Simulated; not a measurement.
Numerical settings for neutral berkelium, [Rn] 5f9 7s2. Calculated with a radial shooting solver on a logarithmic mesh with Libxc functionals: scalar-relativistic Kohn-Sham, BLYP, spin-polarised, spherical densities, finite nucleus; open shells are filled with parallel spins first (spin-orbit coupling, left out, can overturn this in heavy ions); Fermi nuclear charge, rms radius 5.82 fm (estimated from 0.836 A^(1/3) + 0.57 fm). The defaults (mesh step 0.008 in ln r, mesh end at 40 bohr or more with all orbitals vanishing there, Anderson mixing 0.5 over 9 steps, residual threshold near 1e-9 with the energy settled to 1e-9 hartree or 1e-11 of itself, here a cap of 66 iterations) give E = -32049.572 hartree and 5f at -1.798 eV in 17 iterations. Run on one thread of a shared host, so times are rough (Arm Neoverse V2): 0.38 s of CPU time, 0.38 s wall, 17 iterations on 2440 mesh points. Changes against that run (0 stands for a change within the tolerance of the run):

setting                    iterations         converged  E (mhartree)  e(5f) (meV)  CPU (s)
mesh step in ln r 0.08              2                no      diverged            -     0.03
mesh step in ln r 0.02             16               yes      +0.00275            0     0.16
mesh step in ln r 0.003            18               yes             0            0        1
mesh end (bohr) 3                  15  level above zero     +3.95e+03    +2.11e+04     0.31
mesh end (bohr) 400                17               yes             0            0     0.39
residual threshold 0.1             11               yes             0       +0.311      0.3
residual threshold 0.001           11               yes             0       +0.311     0.28
mixing 1                           18               yes             0            0     0.42
linear mixing, mixing 0.5          41               yes             0            0      0.8
linear mixing, mixing 0.8          66                no     +4.89e+04     +1.8e+03      2.8
mixing history 2                   27               yes             0            0     0.53
iteration cap 3                     3                no          -427    -2.83e+03      0.1

Settled on a wrong energy, with an occupied level pushed above zero by the early mesh end: mesh end (bohr) 3 (+3.95 hartree). Apart from these: no run marked as converged misses the energy by more than 1 mhartree. A mesh that ends early acts as a hard wall.
